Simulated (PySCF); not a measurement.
**How methods differ on the ionisation energy of Cf⁹⁶⁺**

Cf⁹⁶⁺ 1s2 (1S) → Cf⁹⁷⁺ 1s1 (2S), as a difference of total energies. Calculation: PySCF 2.14, in an even-tempered Gaussian basis (13 s from 380 bohr⁻², ratio 2.5; 6 p from 570 bohr⁻², ratio 2.7; 3 d from 1700 bohr⁻², ratio 2.7; 3 f from 2600 bohr⁻², ratio 2.7); no relativity, point nucleus. Correlated levels: nothing frozen; virtual orbitals above 40 to 60 times the deepest correlated orbital energy dropped. The calculations carry no spin-orbit coupling.

```json
{"method": "UHF", "ionisation energy (eV)": "129005.1"}
{"method": "LDA", "ionisation energy (eV)": "128894.4"}
{"method": "PBE", "ionisation energy (eV)": "128989.1"}
{"method": "PBE0", "ionisation energy (eV)": "128993.4"}
{"method": "r2SCAN", "ionisation energy (eV)": "129006.4"}
{"method": "PW91", "ionisation energy (eV)": "128992.3"}
{"method": "MN15", "ionisation energy (eV)": "129006.1"}
{"method": "MP2 (all electrons)", "ionisation energy (eV)": "129006.3"}
{"method": "SCS-MP2 (all electrons)", "ionisation energy (eV)": "129006.5"}
```

The gap to the reference is mostly relativistic.

For comparison: 150593 ± 5 eV (theoretical estimate listed by NIST; NIST Atomic Spectra Database, ionization energies).
